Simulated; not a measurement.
All-electron atom: U81+ in [Ne] 3s1.

Method: scalar-relativistic Kohn-Sham, BLYP, spin-polarised, spherical densities, finite nucleus; open shells are filled with parallel spins first (spin-orbit coupling, left out, can overturn this in heavy ions); Fermi nuclear charge, rms radius 5.8571 fm; computed with a radial shooting solver on a logarithmic mesh with Libxc functionals.

Energy parts (Ry):
| part | energy |
|---|---|
| total | -37083.4347 |
| kinetic | 46059.0370 |
| electron-nucleus | -85068.5164 |
| Hartree | 2304.8260 |
| exchange-correlation | -378.7814 |

Orbitals (lengths in bohr, moments of r in powers of bohr; <r^-3> diverges for s and p1/2):
| orbital | occ. | eigenvalue (Ry) | <r^-3> | <r^2> |
|---|---|---|---|---|
| 1s up | 1 | -9126.703 | - | 0.0002615 |
| 1s down | 1 | -9126.225 | - | 0.0002615 |
| 2s up | 1 | -2167.277 | - | 0.003810 |
| 2s down | 1 | -2166.786 | - | 0.003808 |
| 2p up | 3 | -1901.630 | 49030 | 0.003368 |
| 2p down | 3 | -1901.168 | 49040 | 0.003365 |
| 3s up | 1 | -892.2540 | - | 0.02138 |
| 3s down | 0 | -889.7520 | - | 0.02143 |

The highest occupied level is 3s up at -12139.7 eV. The spin density at the nucleus is 122115 e/bohr^3 (1s 334, 2s -33, 3s 121814). Spin moment in Bohr magnetons: 1. For comparison, the ionisation energy in NIST's Atomic Spectra Database is 12160 eV (theoretical). In exact Kohn-Sham theory the highest level is minus the ionisation energy; the functional's error, spin-orbit coupling or QED terms that a run lacks, the filling of open shells and the uncertainty of a tabulated value can all part the two. The electron density at the nucleus is 6.646e+06 e/bohr^3 (large components only).

Cost: the calculation behind this took 0.1 s of wall time on one thread (processor not recorded).
